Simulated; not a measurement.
Results of a calculation; reference values are marked as such.
Fr4+, configuration [Hg] 6p3 (the NIST ground configuration).

Code: a radial shooting solver on a logarithmic mesh with Libxc functionals. Model: Dirac Kohn-Sham, LDA (Slater exchange, Perdew-Wang correlation), spin-unpolarised, spherical densities, finite nucleus; open shells are shared between the two j in proportion to 2j + 1; Fermi nuclear charge, rms radius 5.6951 fm.

Energy parts (eV):
part                       energy
total                  -661293.43
kinetic                 787013.87
electron-nucleus      -1684349.18
Hartree                 247438.90
exchange-correlation    -11397.02

Orbitals (lengths in bohr, moments of r in powers of bohr; r(90%) holds 90 % of the orbital's charge):
orbital  occ.  eigenvalue (eV)  r(90%)
1s1/2       2        -101066.0  0.0273
2s1/2       2        -18507.40  0.0969
2p1/2       2        -17832.17  0.0843
2p3/2       4        -14926.41  0.0970
3s1/2       2        -4595.082   0.236
3p1/2       2        -4285.052   0.228
3p3/2       4        -3625.856   0.251
3d3/2       4        -3118.099   0.226
3d5/2       6        -2980.593   0.233
4s1/2       2        -1141.610   0.502
4p1/2       2        -1003.930   0.507
4p3/2       4        -836.8904   0.557
4d3/2       4        -612.9217   0.572
4d5/2       6        -581.8265   0.588
4f5/2       6        -288.6970   0.618
4f7/2       8        -281.0684   0.626
5s1/2       2        -261.4179    1.06
5p1/2       2        -210.5742    1.13
5p3/2       4        -174.4119    1.24
5d3/2       4        -100.6599    1.48
5d5/2       6         -95.5954    1.53
6s1/2       2         -66.1660    2.38
6p1/2       1         -52.1160    2.67
6p3/2       2         -46.0545    2.93

The highest occupied level is 6p3/2 at -46.055 eV. The electron density at the nucleus is 4.07e+06 e/bohr^3. For comparison, the ionisation energy in NIST's Atomic Spectra Database is 50 eV (theoretical). In exact Kohn-Sham theory the highest level is minus the ionisation energy, but local and semilocal functionals leave it too shallow, through self-interaction and a potential that decays too fast; potentials with the right tail come closer. The density falls to 0.001 e/bohr^3 at r = 3.56 bohr.

Beside tabulated values, note that spin-unpolarised runs miss the spin-polarisation part of the exchange energy of open shells.

Timing: the calculation behind this took 0.21 s on one thread (processor not recorded).
